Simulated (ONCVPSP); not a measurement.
**chromium (Cr): ONCV pseudisation with PBE, scalar-relativistic reference atom.**

The input file (ONCVPSP 4.0.1):

```
# ATOM AND REFERENCE CONFIGURATION
# atsym  z   nc   nv     iexc    psfile
  Cr 24.00    5    2        4      upf
#
#   n    l    f
    1    0    2.00
    2    0    2.00
    2    1    6.00
    3    0    2.00
    3    1    6.00
    3    2    5.00
    4    0    1.00
#
# PSEUDOPOTENTIAL AND OPTIMIZATION
# lmax
    3
#
#   l,   rc,      ep,       ncon, nbas, qcut
    0    3.05    0.00    5   10    1.70
    1    2.90    0.44    4    7    2.90
    2    2.05    0.00    5   10    7.90
    3    2.05    0.33    4    8    4.90
#
# LOCAL POTENTIAL
# lloc, lpopt,  rc(5),   dvloc0
    3    5    2.05    0.00
#
# VANDERBILT-KLEINMAN-BYLANDER PROJECTORs
# l, nproj, debl
    0    2    1.50
    1    2    2.70
    2    2    3.10
    3    0    1.30
#
# MODEL CORE CHARGE
# icmod, fcfact, rcfact
    0    0.00    0.00
#
# LOG DERIVATIVE ANALYSIS
# epsh1, epsh2, depsh
   -2.00    5.00    0.02
#
# OUTPUT GRID
# rlmax, drl
    6.00    0.01
#
# TEST CONFIGURATIONS
# ncnf
    4
# nvcnf
#   n    l    f
    2
    3    2    5.00
    4    0    0.00
#
    2
    3    2    4.00
    4    0    0.00
#
    2
    3    2    3.00
    4    0    0.00
#
    2
    3    2    6.00
    4    0    0.00
#
```

Command:

```bash
oncvpsp.x < Cr.dat > Cr.out
```

Resulting log (shortened: citation, most of the input echo, consistency checks and plot data are left out):

```
[... start of the log left out ...]
   2   0  2.0000  -24.76630002
   2   1  6.0000  -20.85527375
   3   0  2.0000   -2.97610283
   3   1  6.0000   -1.92842173
   3   2  5.0000   -0.36288425   -0.36180263    1.08D-03

    Total energies and differences
      AE_ref= -1.05052795D+03  AE_tst= -1.05027432D+03  dif=  2.54D-01
      PS_ref= -9.33590780D+00  PS_tst= -9.08347742D+00  dif=  2.52D-01
      PSP excitation error=  1.20D-03

Test configuration 2

   n   l     f        eae           eps        diff
   1   0  2.0000 -216.90515256
   2   0  2.0000  -25.30647823
   2   1  6.0000  -21.39391800
   3   0  2.0000   -3.49658088
   3   1  6.0000   -2.44236908
   3   2  4.0000   -0.83993251   -0.83988818    4.43D-05

    Total energies and differences
      AE_ref= -1.05052795D+03  AE_tst= -1.04968441D+03  dif=  8.44D-01
      PS_ref= -9.33590780D+00  PS_tst= -8.49432368D+00  dif=  8.42D-01
      PSP excitation error=  1.96D-03

Test configuration 3

psatom: WARNING lschvkbb convergence error n,l,iter=   3   2   3
ea(ii),et,emin,emax -1.070605E-01 -1.177665E-01 -1.177665E-01 -1.177665E-01
run_config: WARNING for fully non-local PS atom, stg. 1
 WARNING no output for configuration 4

Test configuration 4

sratom123: lschfb convergence ERROR n,l,iter=   3   2   4
```

The run stopped because the all-electron bound-state solver failed for one shell.

The run took about 3 s on one core of a shared server CPU.
